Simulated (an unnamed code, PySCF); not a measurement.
Species: C4H5 (charge 0, doublet). It need not be the lowest isomer of its formula. SMILES: [CH2]C1=CC1
Structure (B3LYP-D3(BJ)/def2-TZVP (unnamed code) minimum search):
```xyz
9

C      1.5995     0.1515    -0.1537
C      0.2550     0.0828     0.0121
C     -0.9022     0.5682     0.4947
C     -0.9983    -0.6972    -0.2803
H      2.1338    -0.6062    -0.7095
H      2.1689     0.9695     0.2686
H     -1.4378     1.3190     1.0464
H     -1.1757    -1.6355     0.2450
H     -1.4136    -0.6788    -1.2877
```
Charge 0, spin multiplicity 2.

Property: atomisation energy (electronic, to ground-state atoms), in kcal/mol. Valence correlation only, unless marked. UHF or UKS for open shells. No spin-orbit coupling. Non-relativistic. The coupled-cluster limit lacks core correlation, which all-electron functionals hold. Basis-set limits of correlation are two-point, X^-3; Hartree-Fock from the larger set. The bracket is a focal-point correction in the basis named.

```tsv
level	program	atomisation energy (kcal/mol)
HF/cc-pVDZ	unnamed code	648.2
HF-D3(BJ)/def2-TZVPD	PySCF + dftd3	689.7
BLYP-D3(BJ)/def2-TZVPD	unnamed code + dftd3	891.8
revPBE-D4/def2-TZVPD	unnamed code + dftd4	899.2
revPBE/def2-TZVPD	unnamed code	887.7
r2SCAN/def2-TZVPD	unnamed code	898.1
PBE0/def2-SVP	unnamed code	913.3
PBE0-D4/def2-TZVP	unnamed code + dftd4	904.7
PBE0-D4/def2-TZVPD	unnamed code + dftd4	904.8
PBE0/def2-TZVPD	unnamed code	902.1
TPSSh/def2-TZVPD	PySCF	895.6
r2SCAN0/def2-TZVPD	unnamed code	885.6
HSE06-D3(BJ)/def2-TZVPD	unnamed code + dftd3	905.1
CAM-B3LYP-D4/def2-TZVPD	unnamed code + dftd4	893.5
RI-MP2/aug-cc-pVQZ	unnamed code	887.6
SCS-MP2/aug-cc-pVDZ	unnamed code	824.0
CCSD/cc-pVTZ	unnamed code	848.8
CCSD(T)/cc-pVTZ	unnamed code	862.6
CCSD(T) with core electrons/cc-pwCVTZ	unnamed code	868.2
RI-MP2/CBS(aug-cc-pVTZ,aug-cc-pVQZ)+[CCSD(T)-MP2]/aug-cc-pVDZ	unnamed code	881.4
RI-MP2/CBS(aug-cc-pVTZ,aug-cc-pVQZ)+[CCSD(T)-MP2]/aug-cc-pVTZ	unnamed code	884.0
```

The UHF reference is spin-contaminated (<S^2> 0.19 over the pure value in the largest basis).
